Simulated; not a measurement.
Saddle point of C$_{2}$H$_{10}$OSi, closed shell (C₂H₈Si (C[SiH2]C) + H₂O → C₂H₈OSi (C[SiH](C)O) + H₂; bonds formed: Si1–O7, H2–H6; bonds broken: Si1–H2, H6–O7), PBE0-D4/def2-TZVP structure:

```
14
angstrom
Si -0.1104 0.1692 0.2070
H 1.5022 -0.3589 -0.3076
C -0.5583 -1.5439 0.7977
C -0.4708 0.6333 -1.5740
H -1.1004 1.0536 0.9339
H 1.7991 0.4653 0.4713
O 1.2448 1.0236 1.2424
H -1.6442 -1.6539 0.8571
H -0.1553 -1.6983 1.8023
H -0.1477 -2.3183 0.1479
H -1.5457 0.7715 -1.7208
H 0.0153 1.5839 -1.8172
H -0.0960 -0.1160 -2.2737
H 1.2674 1.9889 1.2337
```

Energies are electronic, without zero-point energy. Barriers and step energies count from the start structure reached by relaxing down the imaginary mode; all methods use the PBE0-D4 structures, on which another method's saddle can fall below an end. Basis: def2-TZVPP, with def2-QZVPP for the basis limit; cores frozen in the correlated methods. B3LYP uses VWN-RPA correlation. Extrapolation: Hartree–Fock as exp(−7.88 √X), correlation as X^−2.97.

```csv
method,barrier (kcal/mol),step energy (kcal/mol)
SPW92,?,-14.95
PBE-D4,33.60,-15.17
BLYP-D4,37.28,-17.31
r2SCAN-D4,35.86,-17.54
B97M-V,?,-16.73
PBE0-D4,37.08,-15.32
B3LYP-D4,?,-17.20
r2SCAN0-D4,38.27,-17.15
BHLYP-D4,43.62,-17.48
CAM-B3LYP-D4,39.85,-17.41
wB97X-V,40.17,-16.62
wB97M-V,38.78,-16.95
B2PLYP,40.97,-17.21
PBE-QIDH,39.61,-16.38
RPA on PBE,41.84,-16.13
HF,55.08,-16.94
MP2,40.00,-17.97
CCSD,43.78,-16.27
CCSD(T),41.53,-16.50
```

Problem. Fill in the withheld barriers. (To be estimated.)

Solution. By the calculation: B3LYP-D4 39.67; SPW92 25.46; B97M-V 37.71 kcal/mol. Each is the energy of the saddle less that of the start structure, by the same method.

For comparison, the barrier by CCSD(T) at an estimated basis limit (MP2 extrapolated from triple and quadruple zeta, plus CCSD(T) − MP2 in triple zeta) is 41.01 kcal/mol.

No T1 diagnostic of these runs exceeds 0.011.

For scale, one of the runs: CCSD(T)/def2-TZVPP, 275 basis functions, launched by `dft run in.yaml --threads 8 --pin off --events-out ev --progress --plain --max-ram 19148MiB`. The run took 110 s on 8 CPU threads of an Intel Xeon (shared host), with 7.5 GiB of host memory at its peak.
